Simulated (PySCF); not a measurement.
**Calculated properties of `C[C@@H](F)C[Se]C=C`**

C5H9FSe.
Numbering: `[CH2:1]=[CH:2][Se:3][CH2:4][C@@H:5]([CH3:6])[F:7]` (hydrogens: H8, H9 on C1; H10 on C2; H11, H12 on C4; H13 on C5; H14, H15, H16 on C6)

Cartesian coordinates in Å at the PBE0-D3(BJ)/def2-SVP level; atoms count from 1:
```
atom  x, y, z in Å
C1     3.4935    0.1840   -0.2839
C2     2.2322    0.4916    0.0231
Se3    0.7316   -0.4638   -0.6187
C4    -0.4870   -0.0835    0.8613
C5    -1.8776    0.2718    0.3717
C6    -2.5806   -0.8427   -0.3660
F7    -2.6255    0.6050    1.4883
H8     4.3139    0.8242    0.0519
H9     3.7522   -0.6973   -0.8778
H10    1.9925    1.3758    0.6252
H11   -0.0686    0.7646    1.4216
H12   -0.5334   -0.9520    1.5352
H13   -1.8170    1.1719   -0.2660
H14   -2.6571   -1.7352    0.2738
H15   -2.0362   -1.1124   -1.2840
H16   -3.5948   -0.5287   -0.6502
```

Structural features include: C=C double bond, C–F bond and selenium bound to carbon.

From PBE0-D3(BJ)/def2-SVP geometry optimisation, gas phase (PySCF):

- Point group: C1
- Rotational constants A, B, C: 4.725, 0.832, 0.728 GHz

**PBE0/def2-SVPD ground state and vertical TDDFT (core frozen in the response) (PySCF)**

- Dipole moment: 0.85 D
- HOMO energy: -6.29 eV
- LUMO energy: -0.37 eV
- HOMO–LUMO gap: 5.92 eV
- Lowest singlet excitation: 4.69 eV (264 nm, f = 0.029)
- Strongest line among the 6 lowest singlet transitions: S2 at 5.24 eV (237 nm, f = 0.129)
- Static isotropic polarisability: 94.1 au
- Electronic spatial extent ⟨r²⟩ about the centre of nuclear charge: 1494 bohr²

Monoisotopic mass (most abundant isotopes): 167.9853 u.

The dipole equals about 2.8 × 10⁻³⁰ C·m (1 D = 3.33564 × 10⁻³⁰ C·m). S1 lies 1.23 eV below the HOMO–LUMO gap; its leading configuration is HOMO→LUMO, weight 0.62, beside HOMO→LUMO+1, weight 0.35. A dipole of 0.85 D is allowed in C1, and pure rotational transitions are dipole-allowed. The principal polarisabilities are 70.6, 81.4 and 130.3 au; their mean is the isotropic value.

The calculation is non-relativistic and has no spin–orbit coupling, an omission that weighs most on selenium.

One conformer stands for the species.

Wall times with 16 atoms in the input: TDDFT PBE0/def2-SVPD, 65 s; PBE0-D3(BJ)/def2-SVP geometry optimisation, 5.9 min. They ran on one thread (processor not recorded). This isn't a like-for-like benchmark.
